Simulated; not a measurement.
Reactions of CH6BFSSi (`C[SiH](F)BS`).

Program: an electronic-structure code. Geometries: PBE0-D4/def2-TZVP. ΔE: electronic, gas phase. CCSD(T)/CBS adds triple-zeta CCSD(T) − MP2 to the extrapolated MP2 energy (def2 sets, frozen cores). This one scheme is used for every species. Each species was taken in one conformer, which may not be the lowest.

Q: Order these by ΔE at CCSD(T)/CBS, lowest first. (An estimate is asked.)
A. `C[SiH](F)BS` + `[SiH3]BO[SiH3]` → `[SiH3]OBS` + `C[SiH](F)B[SiH3]`
B. `C[SiH](F)BS` + H₂S → `SBS` + `C[SiH2]F`
C. `C[SiH](F)BS` + `N[SiH](O)F` → `O[SiH](F)NBS` + `C[SiH2]F`
D. `C[SiH](F)BS` + `CSB[SiH3]` → `C[SiH](F)B[SiH3]` + `CSBS`
E. `C[SiH](F)BS` + `[OH][AlH][Cl]` → `SB[O][AlH][Cl]` + `C[SiH2]F`
F. `C[SiH](F)BS` + `CSSC` → `CB[SiH](C)F` + `CSSS`

A: E (-137.1 kJ/mol), C (-122.2 kJ/mol), B (-90.8 kJ/mol), A (+18.7 kJ/mol), D (+38.8 kJ/mol), F (+82.7 kJ/mol).

Largest T1 diagnostic: 0.015, for `CSB[SiH3]`.

Wall times of runs on species here: PBE0-D4/def2-TZVP vibrational analysis (15 runs), 2.9 s to 9.3 min each. They ran on 2 to 4 threads of various AMD EPYC, Arm Neoverse and Intel Xeon processors (where recorded). Some shared hosts; development build.
